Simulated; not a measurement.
Ligand exchange: IBr + CHBrCl2 → ICl + CHBr2Cl

Species: IBr (iodine monobromide), singlet; CHBrCl2 (bromodichloromethane) `ClC(Cl)Br`, singlet; ICl, singlet; CHBr2Cl (chlorodibromomethane) `ClC(Br)Br`, singlet. The partners trade Br for Cl: I–Br and C–Cl bonds give way to I–Cl and C–Br.

Shapes, held fixed at every level: PBE0-D4/def2-TZVP. Programs: an electronic-structure code. The zero-point and thermal change to 298 K, harmonic and unscaled (PBE0-D4/def2-TZVP), is -0.7 kJ/mol.

**The experiment to reproduce.** Tabulated heats of formation (Active Thermochemical Tables): IBr +40.8; CHBrCl2 -51.5; ICl +17.4; CHBr2Cl -3.0 kJ/mol, which give ΔH(298 K) = +25.1 kJ/mol.

| level | kind | ΔH (kJ/mol) | computed − measured | core time (all species) |
| --- | --- | --- | --- | --- |
| SPW92/def2-TZVPP | LDA | +30.2 | +5.1 | 11 s |
| PBE0-D4/def2-TZVPP | global hybrid | +31.0 | +5.9 | 23 s |
| wB97M-V/def2-TZVPP | range-separated hybrid | +29.2 | +4.1 | 83 s |
| wB97X-V/def2-TZVPP | range-separated hybrid | +29.7 | +4.6 | 56 s |
| B2PLYP/def2-TZVPP | double hybrid | +28.3 | +3.2 | 37 s |
| MP2/def2-TZVPP | perturbation theory | +25.1 | -0.1 | – |
| CCSD/def2-SVP | coupled cluster or CI | +39.6 | +14.5 | – |
| CCSD(T)/def2-TZVPP | coupled cluster or CI | +25.6 | +0.5 | 2.8 min |

Nearest: MP2/def2-TZVPP (-0.1); farthest: CCSD/def2-SVP (+14.5). 7 of 8 levels lie within 10 kJ/mol. For atoms past krypton def2 sets carry core potentials with scalar relativity. Relativity is left out for Br. Outer-core shells of Br, I are correlated in most correlated rows, in sets that cover them unevenly. Core time is wall time times threads, on shared x86 and Arm servers, and rough.

Run times: 32 timed runs behind this (inputs of 2 to 5 atoms) needed 0.3 to 47 s of wall time each (median 2.3 s), on 2 to 4 threads of various AMD EPYC and Arm Neoverse processors. Among them: CCSD(T)/def2-SVP single point (4 runs), 0.45 to 2.4 s each; wB97X-V/def2-TZVPP single point (4 runs), 1.5 to 6.5 s each; wB97M-V/def2-TZVPP single point (4 runs), 2 to 9.5 s each; PBE0-D4/def2-TZVP vibrational analysis (4 runs), 6.5 to 47 s each. This isn't a like-for-like benchmark. The hosts were shared with other jobs. The program was a development build.
